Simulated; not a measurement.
Start from `NC(F)[SiH3]` and change one atom or group to get `N[SiH2]C(F)[SiH3]`.

PBE0-D4/def2-TZVP geometries, multiplicity 1. Each molecule was computed in one conformer, which needn't be the lowest.

| property | `NC(F)[SiH3]` |
| --- | --- |
| HOMO energy (ωB97M-V/def2-TZVPP) / eV | -10.38 |
| size of the dipole moment (ωB97M-V/def2-TZVPP) / D | 1.24 |
| HOMO energy (B3LYP/def2-TZVPP) / eV | -7.75 |
| size of the dipole moment (PBE/def2-TZVPP) / D | 1.28 |
| HOMO–LUMO gap (PBE/def2-TZVPP) / eV | 6.22 |
| LUMO energy (PBE/def2-TZVPP) / eV | -0.28 |

Problem. What does the change do to each property? (Estimate.)

Solution. The program gave:
```csv
property,`N[SiH2]C(F)[SiH3]`,shift
HOMO energy (ωB97M-V/def2-TZVPP) / eV,-9.73,0.65
size of the dipole moment (ωB97M-V/def2-TZVPP) / D,1.17,-0.07
HOMO energy (B3LYP/def2-TZVPP) / eV,-7.21,0.54
size of the dipole moment (PBE/def2-TZVPP) / D,1.07,-0.21
HOMO–LUMO gap (PBE/def2-TZVPP) / eV,5.48,-0.74
LUMO energy (PBE/def2-TZVPP) / eV,-0.56,-0.28
```

With PBE0 the HOMO rises by 0.57 eV and the LUMO falls by 0.26 eV, so the gap narrows by about 0.83 eV. PBE moves the HOMO by 0.45 eV and ωB97M-V by 0.65 eV. Dipoles are sizes alone; their direction can turn.

B3LYP here is the variant with VWN-RPA as its local correlation; programs differ in this.

Positive LUMOs are unbound, so they and the gaps depend on the basis.

Wall times of runs on species here (10 to 13 atoms): PBE0-D4/def2-TZVPP single point (2 runs), 4.1 to 4.2 s each on 2 to 4 threads; B97M-V/def2-TZVPP single point, 12 s on 2 threads; PBE0-D4/def2-TZVP relaxation (2 runs), 31 to 75 s each on 2 to 4 threads; PBE0-D4/def2-TZVP vibrational analysis, 2.5 min on 2 threads. The processor was Arm Neoverse V1. The hosts were shared, and the program was a development build.
